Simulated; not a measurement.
Kinetic energies: the exact non-interacting value of the Kohn-Sham orbitals and orbital-free approximations, as 100 (|E| - |E exact|)/|E exact|, negative where the magnitude is too small. Species: No+ [Rn] 5f14 7s1; Hs+ [Rn] 5f14 6d5 7s2; Mo+ [Kr] 4d5. All-electron calculation, non-relativistic Kohn-Sham, exchange-only PBE, spin-polarised, spherical densities, point nucleus. Program: a radial shooting solver on a logarithmic mesh with Libxc functionals. Every spin shell is full or empty, so the densities are truly spherical. Functionals are evaluated on that one density, not self-consistently.

\begin{tabular}{lrrr}
functional & No+ & Hs+ & Mo+ \\ \hline
exact (hartree) & 32787.8 & 37551.8 & 3974.80 \\
Thomas-Fermi & -4.26 & -4.18 & -5.57 \\
TF + vW & +28.35 & +27.81 & +38.47 \\
TF + vW/9 & -0.63 & -0.62 & -0.68 \\
TF + vW/5 & +2.27 & +2.22 & +3.23 \\
LC94 & +0.04 & +0.04 & +0.07 \\
APBEK & +0.06 & +0.06 & +0.14 \\
revAPBEK & +0.18 & +0.17 & +0.34 \\
Perdew 92 & -0.63 & -0.62 & -0.67 \\
Pearson & -0.76 & -0.74 & -0.97 \\
LKT & +14.53 & +14.23 & +20.54 \\
PG1 & +11.30 & +11.06 & +16.19 \\
\end{tabular}

Cost: 3 timed runs behind this took 0.28 to 0.51 s of wall time each, on one thread (processor not recorded).
